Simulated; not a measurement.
A set of 12 reactions (hydrogenolysis), with CCSD(T)/CBS values in kJ/mol:

| reaction | ΔE |
| --- | --- |
| `F/C(Br)=C\Br` + H₂ → `F/C=C/Br` + HBr | -80.1 |
| `F[CH]1[O][Al]1[SiH3]` + H₂ → `F[CH]1[O][AlH]1` + SiH₄ | -2.0 |
| `CC(O)[SiH2]O` + H₂ → `CC(O)[SiH3]` + H₂O | 70.7 |
| `[NH2][GeH]1[CH2][SiH2]1` + H₂ → `[CH2]1[SiH2][GeH2]1` + NH₃ | -28.2 |
| `F[CH]1[O][Al]1[SiH3]` + H₂ → `[SiH3][Al]1[CH2][O]1` + H–F | -75.0 |
| `NC(=S)[SiH2][SiH3]` + H₂ → `NC([SiH3])=S` + SiH₄ | -12.3 |
| `[NH2][Ga]1[CH2][Al]1[OH]` + H₂ → `[OH][Al]1[CH2][GaH]1` + NH₃ | 31.5 |
| `N[SiH]([GaH2])BF` + H₂ → `N[SiH2][GaH2]` + `BF` | -39.4 |
| `FB[Si](F)(F)F` + H₂ → `B[Si](F)(F)F` + H–F | 111.1 |
| `N[Si]([SiH3])(Cl)Cl` + H₂ → `N[SiH]([SiH3])Cl` + HCl | 83.8 |
| `[BH2][GeH2][SiH2]C` + H₂ → `[BH2][GeH2][SiH3]` + CH₄ | -27.6 |
| `O[SiH2][CH2][SbH2]` + H₂ → `O[SiH3]` + `[CH3][SbH2]` | -2.7 |

Gas-phase electronic energies from the program, PBE0-D4/def2-TZVP geometries. CCSD(T)/CBS is the MP2 limit (def2-TZVPP, def2-QZVPP) plus CCSD(T) − MP2 in def2-TZVPP, frozen cores. This one scheme is used for every species. Double bonds are as drawn, so ΔE can hold a change between cis and trans. Functionals use def2-TZVPP. B3LYP here is the variant with VWN-RPA as its local correlation; programs differ in this. Elements past krypton have def2 core potentials. For Br, Ga, Ge, Sb outer-core shells are correlated without core-valence functions, which leaves a few kJ/mol of doubt a bond. Scalar relativity is left out up to krypton. Each species was taken in one conformer, which may not be the lowest.

Problem. Give the mean, mean absolute and largest difference (level minus CCSD(T)/CBS, kJ/mol) for: PBE-D4, revPBE-D4, PBE0-D4, B3LYP-D4, CAM-B3LYP-D4, PBE, BLYP, r2SCAN, PBE0, BHLYP, HF/def2-SVP, MP2/def2-SVP, HF/def2-TZVPP, MP2/def2-QZVPP. (Best estimate.)

Solution. Computed: 
```csv
level,mean,mean absolute,largest
PBE-D4,7.7,8.7,20.6
revPBE-D4,10.2,10.6,21.1
PBE0-D4,1.8,5.3,9.8
B3LYP-D4,1.8,4.0,14.8
CAM-B3LYP-D4,-1.9,6.8,14.4
PBE,2.7,8.9,19.6
BLYP,-3.1,9.3,21.4
r2SCAN,5.3,6.3,19.4
PBE0,-2.6,6.3,-11.9
BHLYP,-10.9,12.6,-21.4
HF/def2-SVP,-24.9,26.4,-44.6
MP2/def2-SVP,-1.5,9.5,22.4
HF/def2-TZVPP,-21.4,21.4,-35.3
MP2/def2-QZVPP,3.5,5.2,10.2
```

The largest T1 diagnostic in the set is 0.018, for `F[CH]1[O][Al]1[SiH3]` (customary mark 0.02).

CCSD(T)/CBS is a level of theory with its own doubt, and the functionals carry their triple-zeta basis error, so these figures describe this set and don't rank the functionals.

Wall-clock times of runs on species here (2 to 13 atoms): revPBE-D4/def2-TZVPP single point (33 runs), 0.1 to 3.4 s each on 2 to 4 threads; PBE0-D4/def2-TZVPP single point (33 runs), 0.05 to 5.5 s each on 2 to 4 threads; B3LYP-D4/def2-TZVPP single point (33 runs), 0.1 to 8.5 s each on 2 to 4 threads; CCSD(T)/def2-QZVPP single point (9 runs), 0.15 to 12 s each on 2 threads; PBE0-D4/def2-TZVP relaxation (33 runs), 0.15 s to 2.7 min each on 2 to 4 threads; PBE0-D4/def2-TZVP vibrational analysis (33 runs), 0.15 s to 3.4 min each on 2 to 4 threads. They ran on various AMD EPYC, Arm Neoverse and Intel Xeon processors (where recorded). Some hosts were shared with other jobs. The program was a development build.
